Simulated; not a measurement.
(2-cyanopyrimidin-4-yl)boronic acid (C₅H₄BN₃O₂), SMILES N#Cc1nccc(B(O)O)n1. Heavy atoms are numbered as in [N:1]#[C:2][c:3]1[n:4][cH:5][cH:6][c:7]([B:8]([OH:9])[OH:10])[n:11]1.

All values below come from PBE-D3(BJ)/def2-SVP.

Bond lengths of the relaxed neutral molecule (Å): N1–C2 1.172, C2–C3 1.451, C3–N4 1.346, C3–N11 1.343, N4–C5 1.339, C5–C6 1.404, C6–C7 1.408, C7–B8 1.606, C7–N11 1.357, B8–O9 1.356, B8–O10 1.366.

Task: How do the bond lengths change in the relaxed anion? (Estimate from the structure and the level; the computed values follow.)

Result: 
```json
[
 {"bond": "N1–C2", "neutral (Å)": "1.172", "anion (Å)": "1.184"},
 {"bond": "C2–C3", "neutral (Å)": "1.451", "anion (Å)": "1.431"},
 {"bond": "C3–N4", "neutral (Å)": "1.346", "anion (Å)": "1.402"},
 {"bond": "C3–N11", "neutral (Å)": "1.343", "anion (Å)": "1.347"},
 {"bond": "N4–C5", "neutral (Å)": "1.339", "anion (Å)": "1.342"},
 {"bond": "C5–C6", "neutral (Å)": "1.404", "anion (Å)": "1.398"},
 {"bond": "C6–C7", "neutral (Å)": "1.408", "anion (Å)": "1.455"},
 {"bond": "C7–B8", "neutral (Å)": "1.606", "anion (Å)": "1.560"},
 {"bond": "C7–N11", "neutral (Å)": "1.357", "anion (Å)": "1.355"},
 {"bond": "B8–O9", "neutral (Å)": "1.356", "anion (Å)": "1.376"},
 {"bond": "B8–O10", "neutral (Å)": "1.366", "anion (Å)": "1.393"}
]
```
